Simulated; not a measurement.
One change: `N=C(Br)[SiH2]O` becomes `N=C(N)Br`.

PBE0-D4/def2-TZVP geometries, multiplicity 1. Each molecule was computed in one conformer, which needn't be the lowest.

Scalar relativity is left out up to krypton. Spin–orbit coupling is left out; it splits and shifts lone-pair levels of the heavy atoms by tenths of an eV.

| property | `N=C(Br)[SiH2]O` |
| --- | --- |
| HOMO energy (B3LYP/def2-TZVPP) / eV | -7.58 |
| HOMO–LUMO gap (PBE0/def2-TZVPP) / eV | 6.58 |
| ideal-gas entropy at 298 K and 1 bar (rigid rotor, harmonic PBE0-D4/def2-TZVP) / J/(mol·K) | 359 |
| LUMO energy (ωB97M-V/def2-TZVPP) / eV | 1.01 |
| HOMO energy (ωB97M-V/def2-TZVPP) / eV | -10.00 |
| HOMO–LUMO gap (ωB97M-V/def2-TZVPP) / eV | 11.01 |

Q: What does the change do to each property? (Best estimate.)

A: The calculation gave: 
```
                                                                                  property  `N=C(N)Br`  shift
                                                       HOMO energy (B3LYP/def2-TZVPP) / eV       -7.41   0.17
                                                      HOMO–LUMO gap (PBE0/def2-TZVPP) / eV        7.54   0.96
ideal-gas entropy at 298 K and 1 bar (rigid rotor, harmonic PBE0-D4/def2-TZVP) / J/(mol·K)         300    -59
                                                     LUMO energy (ωB97M-V/def2-TZVPP) / eV        1.73   0.72
                                                     HOMO energy (ωB97M-V/def2-TZVPP) / eV       -9.91   0.09
                                                   HOMO–LUMO gap (ωB97M-V/def2-TZVPP) / eV       11.64   0.63
```

With PBE0 the HOMO rises by 0.15 eV and the LUMO rises by 1.11 eV, so the gap widens by about 0.96 eV. PBE moves the HOMO by 0.10 eV and ωB97M-V by 0.09 eV. The zero-point energy changes by -11.7 kJ/mol with -6 modes.

Positive LUMOs are unbound, so they and the gaps depend on the basis.

B3LYP here is the variant with VWN-RPA as its local correlation; programs differ in this.

Wall times of runs on species here (7 to 9 atoms): PBE0-D4/def2-TZVPP single point (2 runs), 1.7 to 3.1 s each; B97M-V/def2-TZVPP single point (2 runs), 4.7 to 8 s each; wB97M-V/def2-TZVPP single point (2 runs), 6 to 11 s each; PBE0-D4/def2-TZVP relaxation (2 runs), 15 to 38 s each; PBE0-D4/def2-TZVP vibrational analysis (2 runs), 52 s to 2.1 min each. They ran on 4 threads of Arm Neoverse V2 (where recorded). Some hosts were shared, so the times are rough. The program was a development build.
